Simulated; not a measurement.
Species: Np LXXXVI. Configuration: [He] 2s2 2p4. Method: non-relativistic Kohn-Sham, LDA (Slater exchange, Perdew-Wang correlation), spin-unpolarised, spherical densities, point nucleus; relativity is left out, which matters for an element this heavy; computed with a radial shooting solver on a logarithmic mesh with Libxc functionals.

Normalised radial functions P(r) = r R(r), r in bohr:

```
   r/bohr * 1s, o 2p (the largest magnitude, 7.05, reaches the edge; | marks zero, & curves that meet)
 0.001406 o                *
 0.001703 o                   *
 0.002064 o                       *
 0.002481 |o                         *
 0.003006 |o                              *
 0.003642 |o                                  *
 0.004413 | o                                      *
 0.005348 |  o                                         *
 0.006479 |   o                                            *
 0.007851 |    o                                               *
 0.009513 |      o                                               *
  0.01153 |         o                                            *
  0.01397 |            o                                       *
  0.01692 |               o                                *
   0.0205 |                   o                      *
  0.02484 |                        o         *
   0.0301 |                         * o
  0.03648 |                *             o
   0.0442 |         *                      o
  0.05312 |    *                         o
  0.06437 | *                         o
  0.07799 |*                    o
   0.0945 *               o
   0.1145 *         o
   0.1387 *    o
   0.1681 * o
   0.2037 *o
```

1s: eigenvalue -112107 eV, 0 radial nodes, <r> = 0.0162 bohr, 90 % of the charge inside 0.0288 bohr. 2p: eigenvalue -26020 eV, 0 radial nodes, <r> = 0.0559 bohr, 90 % of the charge inside 0.0896 bohr.

The calculation behind this took 0.02 s on one thread (processor not recorded).
